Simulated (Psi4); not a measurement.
H4AlF2N, singlet, at a GFN2-xTB geometry (such geometries of metal compounds can be far from the true shape).

Here is a job for Psi4.
```
memory 2 GB

molecule {
0 1
Al    0.09171219   -0.31035374    0.44498568
H     1.02248194   -1.35229610    1.00492044
F     0.24905392    1.23259678    1.03723426
F    -1.40038199   -0.83196859   -0.06273867
N     0.78823692    0.14666569   -1.45726056
H     0.76890504   -0.64446973   -2.09378347
H     1.72131898    0.54764743   -1.45863932
H     0.13932982    0.85140346   -1.80694784
}

set {
  basis def2-svp
  freeze_core true
}

energy('fno-ccsd(t)')
print_variables()
```

**Question.** What does this run give for the number of basis functions, total energy, MP2 correlation energy, coupled-cluster correlation energy (without the perturbative part), nuclear repulsion energy?

**Answer.** 
| Quantity | Result |
|---|---|
| number of basis functions | 80 |
| total energy | -498.1512 Eh |
| MP2 correlation energy | -0.6255 Eh |
| coupled-cluster correlation energy (without the perturbative part) | -0.6513 Eh |
| nuclear repulsion energy | 175.5447 Eh |
